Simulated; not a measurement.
Geometry optimisation, RKS PBE0-D4/def2-SVP.

The input (input.yaml):

```yaml
crystal:
  periodic: [false, false, false]
  atoms:
    - { symbol: In, position_ang: [-0.020444, 0.228031, -0.108486] }
    - { symbol: Cl, position_ang: [0.135825, 0.379734, 2.305677] }
    - { symbol: Cl, position_ang: [2.106453, 0.499216, -1.047218] }
    - { symbol: C, position_ang: [-1.902316, 0.047894, -1.09258] }
    - { symbol: H, position_ang: [-2.375784, -0.886583, -0.761537] }
    - { symbol: H, position_ang: [-2.530116, 0.902472, -0.80536] }
    - { symbol: H, position_ang: [-1.750178, 0.034847, -2.178981] }
    - { symbol: F, position_ang: [0.318097, -2.607695, 1.067568] }
    - { symbol: H, position_ang: [0.419765, -2.128516, 1.853918] }
basis:
  gaussian: { orbitals: def2-SVP }
hamiltonian:
  xc: pbe0
  dispersion: d4
relax:
  f_tol: 0.03
  max_steps: 50
output:
  orbitals: {}
```

Launched with:

```bash
$ dft run input.yaml --threads 2 --pin off --max-ram 3072MiB --backend cpu --events-out ev --progress --plain --runs-dir out
```

**Question.** Where does it end, and by what steps?

**Answer.** It converged. After 7 steps the energy has fallen by 0.272 eV; F8 moved furthest, 0.47 Å.

```
step  energy less start (eV)  largest force component (eV/Å)  accepted
   0                  0.0000                           0.602       yes
   1                 -0.1255                           0.321       yes
   2                 -0.2335                           0.585       yes
   3                 -0.2271                           0.617        no
   4                 -0.2683                           0.178       yes
   5                 -0.2713                           0.075       yes
   6                 -0.2716                           0.093       yes
   7                 -0.2723                           0.018       yes
```

```xyz
9
Properties=species:S:1:pos:R:3
In 0.014 0.002 -0.063
Cl 0.121 0.196 2.352
Cl 2.149 0.357 -0.955
C -1.879 -0.023 -1.039
H -2.402 -0.944 -0.746
H -2.460 0.850 -0.713
H -1.738 0.002 -2.127
F 0.281 -2.203 0.837
H 0.316 -1.767 1.687
```

Whether the end is a true minimum wasn't checked by a vibrational analysis.

Time of the run: 35 s on 2 threads of Arm Neoverse V1, on a shared host, peak memory 0.28 GiB.
